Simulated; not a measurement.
```yaml
crystal:
  periodic: [false, false, false]
  atoms:
    - {symbol: C, position_ang: [-1.993975, -2.654340, -1.944060]}
    - {symbol: C, position_ang: [-3.312421, -1.913962, -2.497533]}
    - {symbol: C, position_ang: [-1.999464, -2.651849, -0.306235]}
    - {symbol: C, position_ang: [-3.297077, -1.905512, 0.294807]}
    - {symbol: C, position_ang: [-2.006374, -2.670844, 2.493673]}
    - {symbol: C, position_ang: [-3.306874, -1.911468, 1.934624]}
    - {symbol: C, position_ang: [-3.295612, -0.402094, -1.943696]}
    - {symbol: C, position_ang: [-3.295998, -0.408435, -0.305875]}
    - {symbol: C, position_ang: [-3.315526, -0.405667, 2.494027]}
    - {symbol: C, position_ang: [0.669980, -4.212357, 0.252350]}
    - {symbol: C, position_ang: [0.743423, -4.226631, 1.870613]}
    - {symbol: C, position_ang: [-0.661983, -1.908087, -4.140483]}
    - {symbol: C, position_ang: [0.664871, -2.647712, -1.929330]}
    - {symbol: C, position_ang: [-0.658466, -1.914742, -2.506087]}
    - {symbol: C, position_ang: [0.662687, -2.686876, -0.287133]}
    - {symbol: C, position_ang: [-0.668743, -1.921867, 0.274254]}
    - {symbol: C, position_ang: [0.667017, -2.716842, 2.435216]}
    - {symbol: C, position_ang: [-0.673364, -1.939278, 1.943913]}
    - {symbol: C, position_ang: [-0.687852, -0.396815, -4.691318]}
    - {symbol: C, position_ang: [-1.984332, 0.379935, -4.140147]}
    - {symbol: C, position_ang: [-0.655812, -0.378731, -1.943662]}
    - {symbol: C, position_ang: [-1.988124, 0.385935, -2.505742]}
    - {symbol: C, position_ang: [-0.661869, -0.382496, -0.278333]}
    - {symbol: C, position_ang: [-1.999057, 0.379994, 0.274606]}
    - {symbol: C, position_ang: [-0.670425, -0.387839, 2.508454]}
    - {symbol: C, position_ang: [-2.016240, 0.384268, 1.944274]}
    - {symbol: C, position_ang: [-0.622186, -0.360193, 4.150692]}
    - {symbol: C, position_ang: [-1.962465, 1.898321, -1.928631]}
    - {symbol: C, position_ang: [-1.997274, 1.915642, -0.286434]}
    - {symbol: C, position_ang: [-3.315357, 2.683417, 0.253363]}
    - {symbol: C, position_ang: [-2.020770, 1.933753, 2.435915]}
    - {symbol: C, position_ang: [-3.290907, 2.753770, 1.871656]}
    - {symbol: C, position_ang: [3.290891, -2.753801, -1.871648]}
    - {symbol: C, position_ang: [2.020773, -1.933770, -2.435938]}
    - {symbol: C, position_ang: [3.315355, -2.683449, -0.253365]}
    - {symbol: C, position_ang: [1.997283, -1.915631, 0.286421]}
    - {symbol: C, position_ang: [1.962455, -1.898305, 1.928631]}
    - {symbol: C, position_ang: [0.622179, 0.360149, -4.150663]}
    - {symbol: C, position_ang: [2.016241, -0.384292, -1.944285]}
    - {symbol: C, position_ang: [0.670405, 0.387821, -2.508446]}
    - {symbol: C, position_ang: [1.999057, -0.379972, -0.274612]}
    - {symbol: C, position_ang: [0.661865, 0.382486, 0.278328]}
    - {symbol: C, position_ang: [1.988103, -0.385905, 2.505738]}
    - {symbol: C, position_ang: [0.655786, 0.378744, 1.943658]}
    - {symbol: C, position_ang: [1.984319, -0.379914, 4.140119]}
    - {symbol: C, position_ang: [0.687811, 0.396806, 4.691329]}
    - {symbol: C, position_ang: [0.673348, 1.939270, -1.943929]}
    - {symbol: C, position_ang: [-0.667032, 2.716860, -2.435215]}
    - {symbol: C, position_ang: [0.668744, 1.921862, -0.274267]}
    - {symbol: C, position_ang: [-0.662676, 2.686864, 0.287126]}
    - {symbol: C, position_ang: [0.658473, 1.914753, 2.506095]}
    - {symbol: C, position_ang: [-0.664886, 2.647686, 1.929315]}
    - {symbol: C, position_ang: [0.662073, 1.908083, 4.140470]}
    - {symbol: C, position_ang: [-0.743442, 4.226642, -1.870593]}
    - {symbol: C, position_ang: [-0.669967, 4.212355, -0.252323]}
    - {symbol: C, position_ang: [3.315545, 0.405657, -2.494014]}
    - {symbol: C, position_ang: [3.295983, 0.408473, 0.305881]}
    - {symbol: C, position_ang: [3.295604, 0.402136, 1.943705]}
    - {symbol: C, position_ang: [3.306858, 1.911452, -1.934652]}
    - {symbol: C, position_ang: [2.006375, 2.670820, -2.493709]}
    - {symbol: C, position_ang: [3.297069, 1.905531, -0.294821]}
    - {symbol: C, position_ang: [1.999450, 2.651860, 0.306196]}
    - {symbol: C, position_ang: [3.312394, 1.914016, 2.497546]}
    - {symbol: C, position_ang: [1.993943, 2.654375, 1.944035]}
    - {symbol: H, position_ang: [-1.968560, -3.756707, -2.328573]}
    - {symbol: H, position_ang: [-4.274726, -2.470223, -2.156459]}
    - {symbol: H, position_ang: [-3.348923, -1.934835, -3.657560]}
    - {symbol: H, position_ang: [-2.015175, -3.754197, 0.053753]}
    - {symbol: H, position_ang: [-4.253462, -2.458203, -0.066356]}
    - {symbol: H, position_ang: [-2.024539, -3.790355, 2.183976]}
    - {symbol: H, position_ang: [-2.010318, -2.671489, 3.658410]}
    - {symbol: H, position_ang: [-4.263006, -2.464105, 2.306346]}
    - {symbol: H, position_ang: [-4.238131, 0.170410, -2.327944]}
    - {symbol: H, position_ang: [-4.258933, 0.128304, 0.054242]}
    - {symbol: H, position_ang: [-4.294686, 0.137503, 2.184518]}
    - {symbol: H, position_ang: [-3.317866, -0.409017, 3.658764]}
    - {symbol: H, position_ang: [-0.278632, -4.762451, -0.136237]}
    - {symbol: H, position_ang: [1.564635, -4.787574, -0.219190]}
    - {symbol: H, position_ang: [-0.104913, -4.879682, 2.326705]}
    - {symbol: H, position_ang: [1.744378, -4.699804, 2.236625]}
    - {symbol: H, position_ang: [-1.571769, -2.505962, -4.553602]}
    - {symbol: H, position_ang: [0.279685, -2.454412, -4.554114]}
    - {symbol: H, position_ang: [0.657625, -3.745582, -2.332721]}
    - {symbol: H, position_ang: [0.667059, -2.771820, 3.597679]}
    - {symbol: H, position_ang: [-0.687362, -0.396360, -5.857632]}
    - {symbol: H, position_ang: [-2.956586, -0.109832, -4.553291]}
    - {symbol: H, position_ang: [-1.987727, 1.468717, -4.553494]}
    - {symbol: H, position_ang: [-0.642020, -1.438470, 4.586325]}
    - {symbol: H, position_ang: [-1.566329, 0.160776, 4.586609]}
    - {symbol: H, position_ang: [-2.917425, 2.440244, -2.331713]}
    - {symbol: H, position_ang: [-4.265670, 2.136275, -0.135246]}
    - {symbol: H, position_ang: [-3.367124, 3.745857, -0.217983]}
    - {symbol: H, position_ang: [-2.068237, 1.961038, 3.598377]}
    - {symbol: H, position_ang: [-4.280138, 2.344575, 2.327871]}
    - {symbol: H, position_ang: [-3.201237, 3.857247, 2.237847]}
    - {symbol: H, position_ang: [3.201176, -3.857275, -2.237824]}
    - {symbol: H, position_ang: [4.280175, -2.344637, -2.327780]}
    - {symbol: H, position_ang: [2.068247, -1.961024, -3.598395]}
    - {symbol: H, position_ang: [3.367073, -3.745919, 0.217916]}
    - {symbol: H, position_ang: [4.265675, -2.136387, 0.135347]}
    - {symbol: H, position_ang: [2.917416, -2.440167, 2.331798]}
    - {symbol: H, position_ang: [1.566228, -0.161036, -4.586510]}
    - {symbol: H, position_ang: [0.642183, 1.438412, -4.586337]}
    - {symbol: H, position_ang: [1.987889, -1.468697, 4.553442]}
    - {symbol: H, position_ang: [2.956492, 0.110020, 4.553241]}
    - {symbol: H, position_ang: [0.687383, 0.396375, 5.857637]}
    - {symbol: H, position_ang: [-0.667085, 2.771865, -3.597667]}
    - {symbol: H, position_ang: [-0.657685, 3.745543, 2.332703]}
    - {symbol: H, position_ang: [-0.279419, 2.454695, 4.554123]}
    - {symbol: H, position_ang: [1.572065, 2.505654, 4.553551]}
    - {symbol: H, position_ang: [-1.744439, 4.699803, -2.236537]}
    - {symbol: H, position_ang: [0.104829, 4.879682, -2.326807]}
    - {symbol: H, position_ang: [-1.564697, 4.787453, 0.219222]}
    - {symbol: H, position_ang: [0.278553, 4.762565, 0.136359]}
    - {symbol: H, position_ang: [3.318034, 0.408933, -3.658752]}
    - {symbol: H, position_ang: [4.294688, -0.137461, -2.184383]}
    - {symbol: H, position_ang: [4.258904, -0.128213, -0.054335]}
    - {symbol: H, position_ang: [4.238106, -0.170361, 2.327965]}
    - {symbol: H, position_ang: [4.262973, 2.464117, -2.306407]}
    - {symbol: H, position_ang: [2.010300, 2.671500, -3.658438]}
    - {symbol: H, position_ang: [2.024639, 3.790298, -2.183900]}
    - {symbol: H, position_ang: [4.253482, 2.458198, 0.066319]}
    - {symbol: H, position_ang: [2.015114, 3.754199, -0.053808]}
    - {symbol: H, position_ang: [3.348867, 1.934904, 3.657565]}
    - {symbol: H, position_ang: [4.274711, 2.470237, 2.156459]}
    - {symbol: H, position_ang: [1.968457, 3.756764, 2.328496]}
basis:
  gaussian: {orbitals: STO-3G, point_charges: [{charge: 1.00, position_ang: [6.902, -0.293, -0.606]}]}
hamiltonian: {xc: {name: PBE0-DH}}
scf: {omitted_lower_state_checks: [starts]}
```

```sh
$ dft run in.yaml --threads 11 --pin off --events-out ev --progress --plain --max-ram 110592MiB --backend cuda --devices 0, --max-vram 75GiB
```

It prints (some lines left out):

```
Functional definition: PBE0-DH
5736 factors; integrals over basis functions are off by at most 4.7e-5 eV
mean field evaluation 1: about -66467.8138 eV, gradient 3.1e1 eV
mean field evaluation 2: about -66469.4042 eV, gradient 3.1e1 eV
mean field evaluation 4: about -66474.0668 eV, gradient 6.9e0 eV
mean field evaluation 8: about -66474.2086 eV, gradient 3.1e-2 eV
mean field evaluation 16: about -66474.2086 eV, gradient 3.0e-6 eV
mean field -66474.20857719 eV, -2442.8821073748 hartree, gradient 3.0e-6 eV, S^2 0.000000; 0 other end points of the search recorded, 0 dependent functions left out
64 core orbitals not correlated: weight in the atoms' cores, before any rotation towards them, 1.000 or more for the frozen orbitals, at most 0.000 for the correlated occupied ones
reference -66474.20861231 eV, -2442.8821086655 hartree; 159, 159 occupied and 159, 159 virtual orbitals, 5736 factors
second order -128.80271954 eV of doubles, -0.00000000 eV of singles
Total energy: -66490.30895225 eV, -2443.4737852452 hartree
Checks for a lower state left out: starts
```

It took 6 s on 11 threads of AMD EPYC 7R13 on a shared host and a whole NVIDIA H100 80GB HBM3, peak host memory 3 GiB.

Correlated methods freeze 64 core orbitals.
